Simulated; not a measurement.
Isolated molecules relaxed with PBE0-D4/def2-TZVP; ΔE leaves out vibrations. CCSD(T)/CBS is the MP2 limit (def2-TZVPP, def2-QZVPP) plus CCSD(T) − MP2 in def2-TZVPP, frozen cores. This one scheme is used for every species. Each species was taken in one conformer, which may not be the lowest.

Reaction (cleavage of the Si–B bond): `B[SiH2]C` + `CCO` → `CCO[SiH2]C` + BH₃

`B[SiH2]C`:

Z-matrix (Å, degrees):
```
Si
C 1 1.876
B 1 2.010 2 116.0
H 1 1.496 2 109.7 3 -120.9
H 1 1.495 2 109.8 3 122.6
H 2 1.092 1 110.7 3 -60.3
H 2 1.092 1 110.7 3 59.3
H 2 1.092 1 111.2 3 179.5
H 3 1.197 1 119.3 2 177.5
H 3 1.197 1 123.7 2 -3.1
```

`CCO`:

Z-matrix (Å, degrees):
```
C
C 1 1.513
H 1 1.092 2 110.6
H 1 1.093 2 110.8 3 120.4
H 1 1.095 2 111.1 3 -120.1
O 2 1.413 1 112.9 3 56.8
H 2 1.099 1 110.2 3 -178.8
H 2 1.093 1 110.3 3 -60.9
H 6 0.961 2 108.2 1 58.8
```

`CCO[SiH2]C`:

```xyz
15

C     0.004   -2.110    1.074
C    -0.241   -1.556   -0.312
O    -0.580   -0.185   -0.278
Si    0.521    1.035   -0.347
C    -0.422    2.627   -0.487
H    -0.876   -1.962    1.704
H     0.217   -3.181    1.024
H     0.853   -1.616    1.552
H    -1.076   -2.081   -0.785
H     0.641   -1.717   -0.948
H     1.388    1.048    0.869
H     1.418    0.821   -1.522
H    -1.039    2.635   -1.388
H    -1.074    2.766    0.378
H     0.267    3.475   -0.534
```

BH₃:

```xyz
4

B     0.000    0.000    0.000
H     0.032   -0.263   -1.164
H     0.245    1.109    0.368
H    -0.277   -0.845    0.796
```

| species | HF/def2-QZVPP energy (Eh) |
| --- | --- |
| `B[SiH2]C` | -355.57553 |
| `CCO` | -154.15646 |
| `CCO[SiH2]C` | -483.38035 |
| BH₃ | -26.40232 |

(1) Work out ΔE.

Largest T1 diagnostic among the species: 0.011.

Results:

(1) ΔE = (-483.38035) + (-26.40232) − (-355.57553) − (-154.15646) = -0.05068 Eh = -31.8 kcal/mol. CCSD(T)/CBS gives -27.5 kcal/mol.

From PBE to PBE0 (25 % exact exchange), in def2-TZVPP and without D4, ΔE moves by −1.8 kcal/mol. In def2-TZVPP, CCSD(T) changes the Hartree–Fock value by +4.0 kcal/mol (the triples alone add +0.3 kcal/mol) and MP2 changes it by +1.6 kcal/mol.

Wall-clock times of runs on species here (4 to 15 atoms): PBE0-D4/def2-TZVPP single point (4 runs), 0.45 to 6.5 s each on 2 threads, plus one NVIDIA H100 GPU for one of the runs; PBE0-D4/def2-TZVP relaxation (4 runs), 2 to 28 s each on 2 threads, plus one NVIDIA H100 GPU for one of the runs; MP2/def2-QZVPP single point (3 runs), 8.5 to 17 s each on 2 threads, plus one NVIDIA H100 GPU for one of the runs; PBE0-D4/def2-TZVP vibrational analysis (3 runs), 3.5 to 82 s each on 2 threads. They ran on AMD EPYC 7R13 or Arm Neoverse V2 (where recorded). Some hosts and some GPUs were shared, and the program was a development build.
